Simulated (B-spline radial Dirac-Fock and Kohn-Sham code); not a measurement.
## X-ray scattering factor of Cm⁵⁴⁺

System: curium as Cm⁵⁴⁺, [Kr] 4d6.

Level of theory: configuration-average Dirac-Fock orbitals; a radial B-spline solver. f₀ is the Fourier transform of the spherical electron density, S the Waller-Hartree incoherent function, and s = sin θ/λ. The electron scattering factor follows from the Mott-Bethe formula f_e = 0.023934 Å⁻¹·(Z − f₀)/s².

| s (Å⁻¹) | f₀ | S | f_e (Å) |
| --- | --- | --- | --- |
| 0 | 42.000 | 0.000 | – |
| 0.07 | 41.937 | 0.054 | 264.070 |
| 0.08 | 41.918 | 0.071 | 202.251 |
| 0.1 | 41.872 | 0.111 | 129.551 |
| 0.12 | 41.815 | 0.159 | 90.059 |
| 0.14 | 41.749 | 0.216 | 66.247 |
| 0.16 | 41.673 | 0.282 | 50.792 |
| 0.19 | 41.540 | 0.396 | 36.107 |
| 0.23 | 41.328 | 0.576 | 24.736 |
| 0.27 | 41.079 | 0.787 | 18.031 |
| 0.32 | 40.716 | 1.093 | 12.922 |
| 0.38 | 40.208 | 1.516 | 9.247 |
| 0.45 | 39.523 | 2.079 | 6.675 |
| 0.54 | 38.510 | 2.896 | 4.719 |
| 0.63 | 37.369 | 3.794 | 3.536 |
| 0.75 | 35.692 | 5.077 | 2.566 |
| 0.89 | 33.581 | 6.635 | 1.886 |
| 1.05 | 31.079 | 8.421 | 1.409 |
| 1.25 | 27.992 | 10.575 | 1.042 |
| 1.48 | 24.718 | 12.887 | 0.779 |
| 1.75 | 21.454 | 15.364 | 0.583 |
| 2.07 | 18.458 | 17.991 | 0.433 |
| 2.46 | 15.844 | 20.746 | 0.317 |

f₀ starts at the number of electrons, 42, and has fallen to half at s ≈ 1.80 Å⁻¹. The sum of ⟨r²⟩ over the electrons is 1.746 bohr². For an ion f_e diverges as s goes to zero, because of the net charge.

Values without a named source are computed, but for edge energies of neutral atoms, which are taken from tables.
